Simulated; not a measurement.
```yaml
crystal:
  periodic: [false, false, false]
  atoms:
    - {symbol: Ge, position_ang: [-1.299123, 2.854708, -0.537208]}
    - {symbol: Ge, position_ang: [0.307557, 0.024355, -2.397582]}
    - {symbol: Ge, position_ang: [-2.276780, 1.060176, 1.291471]}
    - {symbol: Ge, position_ang: [2.082002, 0.713743, 1.441394]}
    - {symbol: Ge, position_ang: [-1.073970, -1.190449, 1.230309]}
    - {symbol: Ge, position_ang: [1.252719, 3.062080, -0.345210]}
    - {symbol: Ge, position_ang: [0.709419, -3.319107, -0.233561]}
    - {symbol: S, position_ang: [-1.779531, 0.594417, -1.034103]}
    - {symbol: S, position_ang: [1.124301, -1.494945, 1.630353]}
    - {symbol: S, position_ang: [0.021781, 2.153870, 1.631281]}
    - {symbol: S, position_ang: [-1.654685, -3.114174, 0.482313]}
    - {symbol: S, position_ang: [2.044043, 0.878754, -0.932876]}
    - {symbol: S, position_ang: [0.542277, -2.223429, -2.226560]}
basis:
  gaussian: {orbitals: def2-TZVP}
total_charge: -1
magnetization: {spin_polarized: true, initial_magnetization: 1}
hamiltonian: {xc: pbe0, dispersion: d4}
scf: {omitted_lower_state_checks: [starts]}
output: {orbitals: {seedname: orbitals}}
```

```sh
$ dft run in.yaml --threads 4 --pin off --events-out ev --progress --plain --max-ram 6963MiB
```

Q: Does this run fit into the memory that it is given?

A: No. It has 558 basis functions, and the program plans for 16 GiB where 7 GiB are given.

Run time: the PBE0-D4/def2-TZVP single point behind this (13 atoms in its input) lasted 25 s of wall time on 4 threads of Arm Neoverse N1. The host was shared, and the program was a development build.
